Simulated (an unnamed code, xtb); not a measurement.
**CH5AlSiZn: where a starting geometry ends**

The starting geometry of this gas-phase singlet was built from a drawn formula by distance geometry; its bonds are those of `[AlH2][C](=[SiH2])[ZnH]`.

```csv
atom,x (Å),y (Å),z (Å)
C,-0.5190,0.5005,0.7950
Al,-1.7741,-1.0136,0.7475
Si,0.9147,0.3729,1.5845
Zn,-1.1905,2.2154,-0.0778
H,-1.9781,-1.9442,2.0193
H,-3.0118,-0.9085,-0.2533
H,1.2212,-0.9284,2.2447
H,1.6283,1.6044,2.0487
H,-1.7445,3.4904,-0.2217
```

**Question.** Predict what becomes of its bonds when it is optimised with r2SCAN-D4/def2-SVP.

**Answer.** It keeps its bonds, and is `[AlH2][C](=[SiH2])[ZnH]`.

The energy falls by 0.79 eV over 9 steps:

| step | E − E(last) (eV) |
| --- | --- |
| 1 | 0.788 |
| 2 | 0.175 |
| 3 | 0.060 |
| 4 | 0.023 |
| 5 | 0.006 |
| 6 | 0.002 |
| 7 | 0.001 |
| 8 | 0.000 |
| 9 | 0.000 |

Final geometry (Å):

| atom | x (Å) | y (Å) | z (Å) |
| --- | --- | --- | --- |
| C | -0.7406 | 0.6002 | 0.8991 |
| Al | -1.8874 | -0.9304 | 0.8150 |
| Si | 0.7324 | 0.4157 | 1.7613 |
| Zn | -1.1879 | 2.2512 | 0.0697 |
| H | -1.4688 | -2.2909 | 1.5367 |
| H | -3.2709 | -0.8637 | 0.0229 |
| H | 1.1631 | -0.8439 | 2.4393 |
| H | 1.7693 | 1.4781 | 1.9459 |
| H | -1.5631 | 3.5726 | -0.6030 |

From the same start GFN2-xTB reaches the same bonding as this run.

The end wasn't checked by frequencies. Run with the unnamed code, 36 s on 2 threads of Intel(R) Xeon(R) Platinum 8259CL CPU @ 2.50GHz (Skylake/Cascade Lake), with other jobs on the host.
